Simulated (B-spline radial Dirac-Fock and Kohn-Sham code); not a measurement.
**Electron momentum distribution of Ds⁹²⁺: Compton profiles**

System: the Ds⁹²⁺ ion in the configuration [Ne] 3s2 3p6 (predicted ground configuration).

Level of theory: the impulse approximation on Dirac-Fock orbitals of the configuration average with a finite nucleus; an atomic code on a B-spline grid. pz is in atomic units of momentum; subshell profiles are per electron, for a selection of subshells; open shells are spread over both j values by their weights.

| pz | J total | J 1s1/2 | J 2p1/2 | J 3s1/2 | J 3p3/2 |
| --- | --- | --- | --- | --- | --- |
| 0 | 0.3571 | 0.00539 | 0.00914 | 0.0410 | 0.0276 |
| 1 | 0.3564 | 0.00539 | 0.00914 | 0.0407 | 0.0276 |
| 1.2 | 0.3560 | 0.00539 | 0.00914 | 0.0405 | 0.0276 |
| 1.4 | 0.3556 | 0.00539 | 0.00914 | 0.0403 | 0.0276 |
| 1.6 | 0.3552 | 0.00539 | 0.00914 | 0.0401 | 0.0276 |
| 1.8 | 0.3547 | 0.00539 | 0.00914 | 0.0399 | 0.0276 |
| 2 | 0.3541 | 0.00539 | 0.00914 | 0.0396 | 0.0276 |
| 2.5 | 0.3524 | 0.00539 | 0.00914 | 0.0389 | 0.0276 |
| 3 | 0.3503 | 0.00539 | 0.00914 | 0.0380 | 0.0276 |
| 4 | 0.3448 | 0.00538 | 0.00914 | 0.0359 | 0.0274 |
| 5 | 0.3378 | 0.00537 | 0.00914 | 0.0333 | 0.0272 |
| 7 | 0.3192 | 0.00535 | 0.00913 | 0.0273 | 0.0262 |
| 10 | 0.2812 | 0.00531 | 0.00910 | 0.0181 | 0.0230 |
| 15 | 0.2072 | 0.00521 | 0.00896 | 0.00746 | 0.0146 |
| 20 | 0.1459 | 0.00507 | 0.00864 | 0.00385 | 0.00693 |
| 30 | 0.08471 | 0.00470 | 0.00744 | 0.00331 | 0.00168 |
| 40 | 0.05717 | 0.00425 | 0.00580 | 0.00195 | 0.00148 |
| 60 | 0.02595 | 0.00328 | 0.00294 | 0.000270 | 0.000769 |
| 100 | 0.007519 | 0.00175 | 0.000684 | 0.000103 | 8.99e-05 |

J(0) = 0.3571. The 3p3/2 subshell gives the largest part, 31 %.

Mean momentum ⟨p⟩ by subshell (a.u.): 1s1/2 167, 2s1/2 59.4, 2p1/2 75.6, 2p3/2 51.8, 3s1/2 29.7, 3p1/2 35.0, 3p3/2 28.1.

Values without a named source are computed, but for edge energies of neutral atoms, which are taken from tables.
